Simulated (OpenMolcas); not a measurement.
Ag2+ with 6 ligands (cyanide (C-bound)) in octahedral coordination (Oh) at 2.32 Å. A charge of +0.667 e stands 2.8 Å behind each ligand. Ligand basis ANO-RCC-VDZP.

```json
{
  "Program": "OpenMolcas 26.06",
  "Method": "CASSCF",
  "Basis": "ANO-RCC-VTZP [7s6p4d2f1g]",
  "Scalar Hamiltonian": "DKH2, point nucleus",
  "Active space": "9 electrons in 5 orbitals (4d)",
  "State averaging": "2S+1 = 2 even, 5 roots",
  "Spin-orbit coupling": "RASSI with atomic mean-field integrals over the reference wave functions"
}
```

**Question.** What is the spin-free ground state (labels of O, the rotations of Oh)?

**Answer.** 2E, 2-fold in its orbital part; it has the highest spin that d9 allows.

**Question.** Where is the first state of the same spin?

**Answer.** 2T2 at 17300 cm-1 above the ground state.

**Question.** What are the lowest two levels with spin-orbit coupling?

**Answer.** A 4-fold level Γ8, then a 2-fold level Γ7 15809 cm-1 above it. Their leading multiplicities are 2 (100 %) and 2 (100 %).

**Question.** What is χT at 300 K, and how does it compare with the textbook value?

**Answer.** The lowest level has 2S+1 = 2, for which the spin-only value is χT = S(S+1) / 2 = 0.375 cm3 K/mol (g = 2). The computed 0.499 at 300 K differs by +0.124, through orbital momentum, spin-orbit coupling and any other state in reach.

**Question.** Which ligand-field parameters describe the states?

**Answer.** The gap between the two states is 10Dq = 17270 cm-1. 

An orbital doublet at a regular site is open to a Jahn-Teller distortion, which this geometry leaves out. The least metal-like active orbital is 82 % on the metal (Löwdin) and no ligand orbital is active, so the numbers are rough. With metal d orbitals alone the field can be off either way by tens of per cent. Ligand-to-metal charge-transfer states are missing. No π* orbital is active, which lowers the field, and the bond length is a model value, so 10Dq can be off either way by tens of per cent, and charge-transfer states below the high d-d states are missing. No measured value stands beside these numbers; the geometry is a model, was not optimised and need not be the one that this ion takes.

Time and hardware: the OpenMolcas run behind this (13 atoms in its input) needed 39 s of wall time on one thread of Arm Neoverse V1. Launch command: `OMP_NUM_THREADS=1 MOLCAS_MEM=2457 MOLCAS_PROJECT=a pymolcas a.inp > a.log`. The host was shared with other jobs.
